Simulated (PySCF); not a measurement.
Structure problem from calculated spectra and properties.

Formula: CH5Cl3InN.

| Property | Result |
| --- | --- |
| 1H NMR | chemical shifts (computed TMS as zero) by class: 2.78 (3 H), 1.61 (2 H) ppm [GIAO PBE0/pcSseg-1 (def2-TZVP on In)] |
| NMR, other nuclei | isotropic shieldings of nuclei other than C and H, by class: 220 (1 N), 980 (3 Cl) ppm [GIAO PBE0/pcSseg-1 (def2-TZVP on In)] |
| Triplet | lowest triplet excitation (Tamm–Dancoff): 5.48 eV [TDA wB97X-D/def2-SVPD] |
| 13C NMR | chemical shifts (computed TMS as zero) by class: 28.0 (1 C) ppm [GIAO PBE0/pcSseg-1 (def2-TZVP on In)] |
| Valence photoelectron | vertical ionisation energy: 11.02 eV [ΔSCF wB97X-D/def2-SVPD] |
| UV, strongest line | among the 10 lowest singlet transitions: S8 at 7.57 eV (164 nm, f = 0.229) [TDDFT wB97X-D/def2-SVPD] |
| UV, first state | lowest singlet excitation: 5.79 eV (214 nm, f = 0.000) [TDDFT wB97X-D/def2-SVPD] |
| Rotational structure | rotational constants A, B, C: 1.062, 0.952, 0.811 GHz [PBE0-D3(BJ)/def2-SVP] |
| Polarisability | 97.9 au [wB97X-D/def2-SVPD] |

Gas-phase values; electronic properties from PySCF, density fitting. Levels stand in brackets. Isolated species at its PBE0-D3(BJ)/def2-SVP geometry, gas phase. Atoms past krypton carry effective core potentials; spin–orbit coupling is left out. Each NMR value is the plain mean over a class of atoms that symmetry, rotation or inversion makes alike.

Question: Propose a structure and show how it fits.

Answer: The one carbon: carbon bonded to N and 3 H (28.0 ppm). Hydrogen classes from least to most shielded: 3 H on a carbon bonded to N and 3 H (2.78 ppm), 2 H on a nitrogen bonded to C, In and 2 H (1.61 ppm). The other shieldings belong to: 220 ppm, nitrogen bonded to C, In and 2 H; 980 ppm, chlorine bonded to In. By its constants the optimised geometry is an asymmetric top. Structure: `C[NH2]->[In]([Cl])([Cl])[Cl]` (In(NH2Me)Cl3). The assignments are read from this structure; whether some other isomer fits the data as well wasn't checked.

Wall time of the runs with 11 atoms in the input: PBE0/pcSseg-1 In:def2-TZVP NMR shielding, 29 s; PBE0-D3(BJ)/def2-SVP geometry optimisation, 70 s; TDDFT wB97X-D/def2-SVPD, 4.1 min. They ran on one thread of Arm Neoverse V1. The times give a sense of scale, and aren't a controlled comparison. The hosts were shared with other jobs, which can slow a run.
